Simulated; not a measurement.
Isoelectronic series with 59 electrons, each ion in its NIST ground configuration. Method: Dirac Kohn-Sham, BLYP, spin-unpolarised, spherical densities, finite nucleus; open shells are shared between the two j in proportion to 2j + 1; Fermi nuclear charge, rms radius of each element as measured or else 0.836 A^(1/3) + 0.57 fm; computed with a radial shooting solver on a logarithmic mesh with Libxc functionals. Total energies (hartree) and mean radii <r> (bohr):

ion             configuration  E (hartree)   4f7/2   4f5/2
Er9+   [Kr] 4d10 4f10 5s2 5p1  -13075.3985  0.6862  0.6794
Lu12+      [Kr] 4d10 4f11 5s2  -14534.1626  0.6031  0.5972
W15+       [Kr] 4d10 4f11 5s2  -16086.2952  0.5335  0.5283
Ir18+      [Kr] 4d10 4f12 5s1  -17734.4842  0.4872  0.4823
Hg21+          [Kr] 4d10 4f13  -19482.9897  0.4496  0.4448
Bi24+          [Kr] 4d10 4f13  -21333.5952  0.4139  0.4092
Rn27+          [Kr] 4d10 4f13  -23290.0924  0.3841  0.3795
Ac30+          [Kr] 4d10 4f13  -25357.6285  0.3587  0.3542
U33+           [Kr] 4d10 4f13  -27539.9904  0.3368  0.3323
Am36+          [Kr] 4d10 4f13  -29844.1648  0.3176  0.3132
Cf39+          [Kr] 4d10 4f13  -32277.1685  0.3007  0.2962

Timing: 11 timed runs behind this needed 0.15 to 0.2 s of wall time each (median 0.16 s), on one thread (processor not recorded).
